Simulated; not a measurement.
A set of 12 reactions (group exchange), with CCSD(T)/CBS values in kJ/mol:

```json
{"reaction": "`C[S][GeH2][Cl]` + `C=NB[SiH3]` → `C=NB(C)[SiH3]` + `[SH][GeH2][Cl]`", "ΔE": "-47.8"}
{"reaction": "`C[Si](F)(Cl)N=C=O` + `[CH3][GeH]([CH3])[C]#N` → `[CH3][Ge]([CH3])([CH3])[C]#N` + `O=C=N[SiH](F)Cl`", "ΔE": "20.4"}
{"reaction": "`O[Si@H](Cl)[Si@H](F)Cl` + `C=C` → `C=C[SiH](O)Cl` + `F[SiH2]Cl`", "ΔE": "-26.3"}
{"reaction": "`C=CCCCCCCCCCC` + CH₃SH → `CCCCCCCS` + `C=CCCCC`", "ΔE": "-7.5"}
{"reaction": "`[NH2][Al]([F])[Cl]` + `C[SiH2]Cl` → `C[SiH](Cl)[Al]([F])[Cl]` + NH₃", "ΔE": "92.0"}
{"reaction": "`CC[CH2][AlH][F]` + `O[SiH2]F` → `O[SiH2][AlH][F]` + `CCCF`", "ΔE": "237.4"}
{"reaction": "`BCB(C)C` + `[ZnH2]` → `C[B](C)[ZnH]` + `BC`", "ΔE": "51.9"}
{"reaction": "`N[SiH2][GeH2][SH]` + `COC` → `C[O][GeH2][SH]` + `C[SiH2]N`", "ΔE": "-106.3"}
{"reaction": "`C=CN(C)[SiH2]Cl` + `C[S][GeH2][Cl]` → `Cl[SiH2][S][GeH2][Cl]` + `C=CN(C)C`", "ΔE": "12.2"}
{"reaction": "`C[CH]([AlH2])CCl` + `CCCN` → `C[CH]([AlH2])CN` + `CCCCl`", "ΔE": "5.1"}
{"reaction": "`C[CH](C)[AlH][OH]` + CH₄ → `[CH3][AlH][OH]` + `CCC`", "ΔE": "-19.3"}
{"reaction": "`[CH3][GeH2][CH2]Cl` + `C=C=C(N)F` → `[NH2][GeH2][CH2]Cl` + `C=C=C(C)F`", "ΔE": "-37.2"}
```

Computed with an electronic-structure code on PBE0-D4/def2-TZVP structures; ΔE is electronic, products minus reactants. CCSD(T)/CBS is the MP2 limit (def2-TZVPP, def2-QZVPP) plus CCSD(T) − MP2 in def2-TZVPP, frozen cores. This one scheme is used for every species. Functionals use def2-TZVPP. B3LYP here is the variant with VWN-RPA as its local correlation; programs differ in this. For Ge outer-core shells are correlated without core-valence functions, which leaves a few kJ/mol of doubt a bond. Scalar relativity is left out up to krypton. Each species was taken in one conformer, which may not be the lowest.

Question: Give the mean, mean absolute and largest difference (level minus CCSD(T)/CBS, kJ/mol) for: PBE-D4, B3LYP-D4, ωB97M-V, B2PLYP, PBE0, HF/def2-TZVPP, SCS-MP2/def2-TZVPP, CCSD/def2-TZVPP, CCSD(T)/def2-TZVPP, HF/def2-QZVPP, SCS-MP2/def2-QZVPP, HF/CBS(def2), MP2/CBS(def2), CCSD/CBS(def2). (An estimate is asked.)

Answer: Computed: 
| level | mean | mean absolute | largest |
| --- | --- | --- | --- |
| PBE-D4 | -0.8 | 10.1 | -31.3 |
| B3LYP-D4 | 0.7 | 3.8 | -13.2 |
| ωB97M-V | 0.8 | 2.3 | 4.6 |
| B2PLYP | -0.4 | 2.4 | -6.6 |
| PBE0 | -1.5 | 8.0 | -23.5 |
| HF/def2-TZVPP | -1.4 | 6.3 | 19.1 |
| SCS-MP2/def2-TZVPP | -0.2 | 3.9 | 10.2 |
| CCSD/def2-TZVPP | -0.5 | 2.1 | 4.7 |
| CCSD(T)/def2-TZVPP | -0.4 | 1.6 | -3.8 |
| HF/def2-QZVPP | -1.1 | 6.5 | 20.4 |
| SCS-MP2/def2-QZVPP | 0.1 | 4.0 | 10.2 |
| HF/CBS(def2) | -1.1 | 6.5 | 20.6 |
| MP2/CBS(def2) | 0.8 | 4.1 | 18.9 |
| CCSD/CBS(def2) | -0.1 | 1.1 | 3.5 |

The largest T1 diagnostic in the set is 0.017, for `C=NB[SiH3]` (customary mark 0.02).

CCSD(T)/CBS is a level of theory with its own doubt, and the functionals carry their triple-zeta basis error, so these figures describe this set and don't rank the functionals.

Wall times of runs on species here (3 to 36 atoms): PBE-D4/def2-TZVPP single point (47 runs), 0.3 to 14 s each on 2 to 11 threads, plus one NVIDIA H100 GPU for 5 of the runs; B3LYP-D4/def2-TZVPP single point (47 runs), 0.4 to 20 s each on 2 to 11 threads, plus one NVIDIA H100 GPU for 5 of the runs; CCSD(T)/def2-QZVPP single point (6 runs), 4.8 to 14 s each on 2 to 4 threads, plus one NVIDIA H100 GPU for 3 of the runs; wB97M-V/def2-TZVPP single point (47 runs), 0.9 to 36 s each on 2 to 11 threads, plus one NVIDIA H100 GPU for 5 of the runs; PBE0-D4/def2-TZVP relaxation (47 runs), 0.85 s to 2.1 min each on 2 to 11 threads, plus one NVIDIA H100 GPU for 8 of the runs; PBE0-D4/def2-TZVP vibrational analysis (34 runs), 1.7 s to 6 min each on 2 to 4 threads, plus one NVIDIA H100 GPU for 3 of the runs. They ran on various AMD EPYC, Arm Neoverse and Intel Xeon processors (where recorded). Some hosts and some GPUs were shared, so the times are rough. The program was a development build.
